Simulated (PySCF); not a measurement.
## Static response to an electric field

Species: C₄H₆F₂O₂.
Structure used (GFN2-xTB), in Å, numbered top down from 1:
```
atom  x, y, z in Å
O1    -1.3769    1.0310   -0.9126
C2    -1.4518    0.3850    0.0973
O3    -2.6164    0.0528    0.6606
C4    -0.2850   -0.1525    0.8909
C5     1.0645    0.2692    0.3168
C6     1.3294   -0.3804   -1.0336
F7     1.3146   -1.7354   -0.9254
F8     2.5695   -0.0582   -1.4755
H9    -3.3598    0.3972    0.1402
H10   -0.3879    0.2019    1.9178
H11   -0.3690   -1.2416    0.9128
H12    1.8650   -0.0266    0.9974
H13    1.0975    1.3498    0.1747
H14    0.6058   -0.0926   -1.8083
```

Level: PBE0/def2-SVPD (PySCF), static field, nuclei fixed, core orbitals frozen in the response. The polarisability tensor in these axes (au):

```
x   65.18 -1.13 -2.88
y   -1.13 50.42 -3.47
z   -2.88 -3.47 55.79
```

**Question.** Diagonalise the tensor; give its mean and Δα, where Δα² is half the sum of the squared differences of the eigenvalues.

**Answer.** Principal values 48.40, 57.00 and 65.99 au; mean 57.13 au = 8.47 Å³ = 9.42 × 10⁻⁴⁰ C²·m²/J; Δα = 15.24 au (27 % of the mean).

**Question.** What is the dipole moment, and where does it point?

**Answer.** (-2.12, 0.53, 2.26) D, 3.15 D in size, pointing from the negative to the positive side. Measured along this direction, the outermost atoms are F8 at the negative end and H9 at the positive end.

**Question.** Refractivity n − 1 of an ideal gas of it at 400 K and 1 atm, from the electronic α?

**Answer.** N = p/kT = 1.8347 × 10¹⁹ cm⁻³, so n − 1 = 2π × N × 8.47 × 10⁻²⁴ cm³ = 976 × 10⁻⁶ at long wavelengths.

**Question.** Give the principal axes and the span of the nuclei along them.

**Answer.** Largest value along (0.96, -0.01, -0.27), where the nuclei span 6.15 Å; middle along (0.23, -0.48, 0.84), 3.02 Å; least along (0.14, 0.87, 0.46), 3.18 Å. The strongest response lies along the longest span, while the other two are in reverse order.

**Question.** What are the principal values of the traceless quadrupole moment, Θ = ½Σq(3rr − r²1), about the centre of nuclear charge?

**Answer.** -5.07, -1.97, 7.04 D·Å. The values depend on the origin, since the dipole doesn't vanish. The electronic extent ⟨r²⟩ about the same centre is 1119 bohr², a root-mean-square distance of 2.21 Å for the 64 electrons.

Isolated species at its GFN2-xTB geometry (one conformer only).

The TDDFT PBE0/def2-SVPD run behind this (14 atoms in its input) took 42 s of wall time on one thread of Arm Neoverse V2, with a peak memory of 0.88 GiB. The host was shared with other jobs, which can slow a run.
